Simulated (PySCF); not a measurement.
AtN: frontier orbitals

PBE0 at R = 2.082 Å; At cc-pVTZ-PP with ECP60, N cc-pVTZ; scalar-relativistic core potentials (PySCF 2.14). State: quintet, unpaired electrons σ ↑, π ↑↑↑, a second solution, started from another occupation. Only the outer orbitals are listed, counted within each symmetry, core potentials removing the inner ones.

```json
{"spin": "α", "orbital": "5σ", "occ.": "1", "ε (eV)": "-24.48", "on At (%)": "56", "main shells (%)": "53 At s, 40 N s"}
{"spin": "α", "orbital": "6σ", "occ.": "1", "ε (eV)": "-20.42", "on At (%)": "49", "main shells (%)": "52 N s, 44 At s"}
{"spin": "α", "orbital": "3π", "occ.": "1", "ε (eV)": "-10.73", "on At (%)": "58", "main shells (%)": "57 At p, 42 N p"}
{"spin": "α", "orbital": "7σ", "occ.": "1", "ε (eV)": "-10.64", "on At (%)": "38", "main shells (%)": "56 N p, 36 At p"}
{"spin": "α", "orbital": "3π", "occ.": "1", "ε (eV)": "-10.13", "on At (%)": "42", "main shells (%)": "58 N p, 40 At p"}
{"spin": "α", "orbital": "4π", "occ.": "1", "ε (eV)": "-8.17", "on At (%)": "45", "main shells (%)": "55 N p, 43 At p"}
{"spin": "α", "orbital": "4π", "occ.": "1", "ε (eV)": "-7.52", "on At (%)": "61", "main shells (%)": "60 At p, 39 N p"}
{"spin": "α", "orbital": "8σ", "occ.": "1", "ε (eV)": "-4.30", "on At (%)": "70", "main shells (%)": "62 At p, 33 N p"}
{"spin": "α", "orbital": "9σ", "occ.": "0", "ε (eV)": "2.29", "on At (%)": "105", "main shells (%)": "102 At s"}
{"spin": "α", "orbital": "2δ", "occ.": "0", "ε (eV)": "5.06", "on At (%)": "100", "main shells (%)": "100 At d"}
{"spin": "α", "orbital": "2δ", "occ.": "0", "ε (eV)": "5.10", "on At (%)": "100", "main shells (%)": "98 At d"}
{"spin": "β", "orbital": "5σ", "occ.": "1", "ε (eV)": "-22.23", "on At (%)": "83", "main shells (%)": "82 At s, 14 N s"}
{"spin": "β", "orbital": "6σ", "occ.": "1", "ε (eV)": "-16.61", "on At (%)": "29", "main shells (%)": "71 N s, 16 At s, 11 At p"}
{"spin": "β", "orbital": "7σ", "occ.": "1", "ε (eV)": "-8.26", "on At (%)": "50", "main shells (%)": "48 At p, 39 N p, 10 N s"}
{"spin": "β", "orbital": "3π", "occ.": "1", "ε (eV)": "-8.23", "on At (%)": "93", "main shells (%)": "93 At p"}
{"spin": "β", "orbital": "3π", "occ.": "0", "ε (eV)": "-6.06", "on At (%)": "92", "main shells (%)": "91 At p, 8 N p"}
{"spin": "β", "orbital": "4π", "occ.": "0", "ε (eV)": "-1.75", "on At (%)": "15", "main shells (%)": "85 N p"}
{"spin": "β", "orbital": "4π", "occ.": "0", "ε (eV)": "-1.50", "on At (%)": "16", "main shells (%)": "84 N p, 9 At p"}
```

Which are the highest filled and the lowest empty level, where do they sit, and how wide is the gap?

Highest filled α 8σ at -4.30 eV (in %: 62 At p, 33 N p); lowest empty β 3π at -6.06 eV (in %: 91 At p, 8 N p); the gap at PBE0 is -1.76 eV.

| Item | Value |
| --- | --- |
| bond order (Mayer) | 0.73 |
| ⟨S²⟩ | 6.009 |
| charge on At (Mulliken, basis-dependent) | 0.27 |
| charge on At (Löwdin, basis-dependent) | 0.34 |
| dipole moment (positive dipole means At(−)N(+)) | -1.54 D |

Shares are Mulliken populations and can fall outside 0 to 100 %.

Spin–orbit coupling is left out, which matters for elements this heavy, above all for dissociation energies. Counting both spins, an empty level lies below a filled one in this solution, because spin and occupation are held.
